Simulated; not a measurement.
Exchange energies: the exact (Fock) value of the Kohn-Sham orbitals and density-functional approximations, as 100 (|E| - |E exact|)/|E exact|, negative where the magnitude is too small. Species: Rf4+ [Rn] 5f14; Po73+ [Ne] 3s1; Pb2+ [Hg]; Zn [Ar] 3d10 4s2; Xe3+ [Kr] 4d10 5s2 5p3. Calculated with a radial shooting solver on a logarithmic mesh with Libxc functionals: non-relativistic Kohn-Sham, PBE, spin-polarised, spherical densities, point nucleus. Every spin shell is full or empty, so the densities are truly spherical. Functionals are evaluated on that one density, not self-consistently.

functional,Rf4+,Po73+,Pb2+,Zn,Xe3+
exact (hartree),-527.127,-145.873,-358.644,-69.4351,-178.151
LDA,-3.36,-7.80,-3.76,-5.62,-4.73
B88,+0.07,-0.21,+0.06,+0.45,+0.01
PBE,-0.32,-0.82,-0.34,-0.03,-0.43
revPBE,-0.25,-0.38,-0.26,+0.18,-0.30
PW91,+0.05,-0.40,+0.04,+0.41,-0.02
WC,-0.54,-1.74,-0.62,-0.68,-0.85
AM05,-3.20,-6.78,-3.57,-5.09,-4.42
B86b,-0.01,-0.22,0.00,+0.48,-0.02
G96,+0.49,+0.02,+0.46,+0.67,+0.35
APBE,+0.20,+0.24,+0.24,+0.88,+0.28
TPSS,-0.47,-0.10,-0.44,+0.35,-0.32
Tao-Mo,-0.81,-0.62,-0.84,-0.23,-0.83
TASK,-1.61,-2.63,-1.80,-2.42,-2.20

Cost: 5 timed runs behind this needed 0.1 to 0.31 s of wall time each (median 0.24 s), on one thread (processor not recorded).
